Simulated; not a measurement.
Fractional charge and spin in the 6p shell of mendelevium: the spin-up occupation runs from 2 to 3 and the spin-down occupation from 2 to 3; the fullest corner is Md, [Hg] 5f(up 6.5, down 6.5) 7s2 6p(up 3, down 3). All-electron calculation, scalar-relativistic Kohn-Sham, PBE, spin-polarised, spherical densities, finite nucleus; Fermi nuclear charge, rms radius of each element as measured or else 0.836 A^(1/3) + 0.57 fm. Program: a radial shooting solver on a logarithmic mesh with Libxc functionals. Energy (eV) minus the two flat planes that join the four corners (they meet along the diagonal where the two added fractions sum to one electron); zero is where a piecewise linear energy would lie.

| down \ up | 2 | 2.25 | 2.5 | 2.75 | 3 |
|---|---|---|---|---|---|
| 2 | 0.000 | -1.093 | -1.449 | -1.080 | 0.000 |
| 2.25 | -1.093 | -1.402 | -0.987 | 0.137 | -0.985 |
| 2.5 | -1.449 | -0.987 | 0.182 | -0.895 | -1.299 |
| 2.75 | -1.080 | 0.137 | -0.895 | -1.255 | -0.962 |
| 3 | 0.000 | -0.985 | -1.299 | -0.962 | 0.000 |

Corners above the fullest one (they belong to Md+ and the next ion): (up 3, down 2) 30.294 eV, (up 2, down 3) 30.294 eV, (up 2, down 2) 72.342 eV. With half an added electron in each spin the energy lies 0.182 eV from the planes, and with half an added electron in spin up alone -1.449 eV. The planes are only a guide here: the flat-plane condition holds for ground states with one frontier orbital, while this shell lies below other occupied shells, so the corners above the fullest one are inner-hole states and not the ground states of those ions.

Run times: 15 timed runs behind this needed 0.63 to 0.67 s of wall time each (median 0.65 s), on one thread (processor not recorded).
